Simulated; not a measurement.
All-electron atom: Np72+ in [Ar] 3d3 (the NIST ground configuration).

Calculated with a radial shooting solver on a logarithmic mesh with Libxc functionals: Dirac Kohn-Sham, exchange-only PBE, spin-unpolarised, spherical densities, finite nucleus; open shells fill j = l - 1/2 first; Fermi nuclear charge, rms radius 5.7436 fm.

Energy parts (eV):
part                   energy
total              -624589.62
kinetic             799185.47
electron-nucleus  -1484177.64
Hartree              67719.40
exchange             -7316.84

Orbitals (lengths in bohr, moments of r in powers of bohr; r(max) is where P^2 peaks):
orbital  occ.  eigenvalue (eV)  <1/r>    r(max)
1s1/2       2        -124576.0  124.9  0.007972
2s1/2       2        -27958.62  31.85   0.04765
2p1/2       2        -27243.70  31.79   0.03387
2p3/2       4        -23156.95  23.23   0.04285
3s1/2       2        -10731.53  12.20    0.1312
3p1/2       2        -10443.95  12.11    0.1209
3p3/2       4        -9385.989  9.796    0.1372
3d3/2       3        -8988.520  9.654    0.1041
3d5/2       0        -8763.552  9.191    0.1084

The highest occupied level is 3d3/2 at -8988.5 eV. The density falls to 0.001 e/bohr^3 at r = 0.47 bohr. Summed over all electrons, <r^2> = 0.2615 bohr^2, which gives a Langevin (diamagnetic) susceptibility term of -0.207 x 10^-6 cm^3/mol.

Time and hardware: the calculation behind this took 0.05 s of wall time on one thread (processor not recorded).
